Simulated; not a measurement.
Reaction (isomerisation): `Cc1ccc(C)[nH]1` → `N#CC1CCCC1`

Program: an electronic-structure code. Geometries: PBE0-D4/def2-TZVP. ΔE: electronic, gas phase. CCSD(T)/CBS is the MP2 limit (def2-TZVPP, def2-QZVPP) plus CCSD(T) − MP2 in def2-TZVPP, frozen cores. Functionals use def2-TZVPP. B3LYP here is the variant with VWN-RPA as its local correlation; programs differ in this. HSE06 is defined as in plane-wave codes.

| level | ΔE (kcal/mol) |
| --- | --- |
| HSE06-D4 | 10.9 |
| B3LYP | 9.4 |
| CAM-B3LYP | 8.4 |
| CCSD/def2-SVP | 0.0 |
| HF/def2-TZVPP | -1.4 |
| SCS-MP2/def2-TZVPP | -0.7 |
| CCSD(T)/def2-TZVPP | 0.4 |
| CCSD/CBS(def2) | 1.6 |

Problem. What does CCSD(T)/CBS give? (Best estimate.)

Solution. Computed: +3.1 kcal/mol. The listed levels differ from it by 7.8, 6.3, 5.3, -3.1, -4.5, -3.8, -2.7, -1.5 kcal/mol.

Largest T1 diagnostic among the species: 0.011.

From BLYP to BHLYP (50 % exact exchange), in def2-TZVPP and without D4, ΔE moves by −3.0 kcal/mol. At CCSD(T), def2-SVP lies −2.0 kcal/mol from the extrapolated value and def2-TZVPP −2.6 kcal/mol.

CCSD(T)/CBS has its own doubt, a few kJ/mol and more with outer-core shells, so smaller differences from it don't rank the levels.

Wall-clock times of runs on species here (16 atoms): CCSD(T)/def2-SVP single point (2 runs), 3.8 to 9 s each; PBE0-D4/def2-TZVP vibrational analysis (2 runs), 2 to 4.1 min each. They ran on one NVIDIA H100 GPU, with 2 threads of AMD EPYC 7R13. The hosts and some GPUs were shared, and the program was a development build.
